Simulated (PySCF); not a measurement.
## Substituent chemical shifts

Parent skeleton `[CH3:1][SiH:2]([OH:3])[CH:4]=[O:5]`; one hydrogen on atom 3 is replaced by X. Hydrogens on one atom are averaged.

PySCF calculation with GFN2-xTB structure and NMR shieldings at PBE0/pcSseg-1/GIAO; relativity neglected, single conformer, no solvent model, averaged over atoms made equivalent by symmetry, fast rotation or ring inversion.

Referencing at the same level of theory: $^{13}$C (σ = 186.93 ppm) and $^{29}$Si (σ = 349.16 ppm) and $^{1}$H (σ = 31.72 ppm) vs TMS; $^{17}$O (σ = 336.08 ppm) against H2O.

Task: Give δ (ppm) for X = allyl, vinyl, iPr, cPr, tBu, CH3.

Result: 
```tsv
X	SMILES	C1	Si2	O3	C4	O5	H(C1)	H(Si2)	H(C4)
allyl	C=CCO[Si@H](C)C=O	-4.6	-30.6	24.8	253.6	935.3	0.35	5.06	12.28
vinyl	C=CO[Si@H](C)C=O	-3.7	-34.2	114.7	250.8	960.7	0.33	4.75	12.42
iPr	CC(C)O[Si@H](C)C=O	0.4	-38.2	71.8	254.8	958.8	0.23	4.75	12.30
cPr	C[Si@@H](C=O)OC1CC1	-5.1	-33.1	41.7	250.6	916.7	0.32	4.99	11.93
tBu	C[Si@H](C=O)OC(C)(C)C	-3.9	-37.8	83.1	255.1	921.1	0.37	5.07	12.25
CH3	CO[Si@@H](C)C=O	-4.4	-33.8	3.4	254.8	940.7	0.35	4.93	12.28
```

Task: Which position responds most, and to which substituents?

Result: O3: from 3.4 ppm with CH3 to 114.7 ppm with vinyl.

Unscaled 17O shifts of doubly bonded oxygen tend to come out too high, by tens of ppm or more. Experimental scales use liquid or dissolved standards, which lie at an offset from isolated H2O (liquid H2O: subtract about 36 ppm).

Timing: 6 timed runs behind this (PBE0/pcSseg-1 NMR shielding; inputs of 14 to 23 atoms) took 39 to 95 s of wall time each (median 70 s), on one thread of Arm Neoverse N1. The hosts were shared, so the times are rough.
